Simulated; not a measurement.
Values are calculated unless marked as measured or tabulated.
Hg3+, configuration [Kr] 4d10 4f14 5s2 5p5.5 5d9 6d0.5 (fractional occupations, a model configuration). Code: a radial shooting solver on a logarithmic mesh with Libxc functionals. Model: Dirac Kohn-Sham, RPBE, spin-unpolarised, spherical densities, point nucleus; open shells fill j = l - 1/2 first.

Normalised radial functions P(r) = r R(r) (large component), r in bohr:

r	5p1/2	6s1/2
0.0008595	0.0089	0.0308
0.001378	0.0144	0.0430
0.002209	0.0240	0.0581
0.003542	0.0412	0.0744
0.005632	0.0715	0.0863
0.00903	0.1244	0.0827
0.01448	0.2050	0.0457
0.02321	0.2937	-0.0350
0.03721	0.3030	-0.1229
0.05918	0.0854	-0.1023
0.09487	-0.3356	0.0943
0.1521	-0.3497	0.1721
0.2439	0.4134	-0.1628
0.3909	0.4711	-0.1712
0.6268	-0.7775	0.3739
0.9968	-1.1405	0.1144
1.598	-0.4285	-0.6924
2.562	-0.0443	-0.6585
4.107	-0.0008	-0.1703
6.585	0.0000	-0.0086
10.47	0.0000	0.0000

5p1/2: eigenvalue -118.67 eV, 3 radial nodes at r = 0.0656, 0.194, 0.477 bohr, <r> = 0.965 bohr, 90 % of the charge inside 1.39 bohr. 6s1/2 (empty): eigenvalue -36.295 eV, 5 radial nodes at r = 0.0194, 0.0781, 0.201, 0.455, 1.06 bohr, <r> = 2.19 bohr, 90 % of the charge inside 3.13 bohr.

Timing: the calculation behind this took 0.29 s of wall time on one thread (processor not recorded).
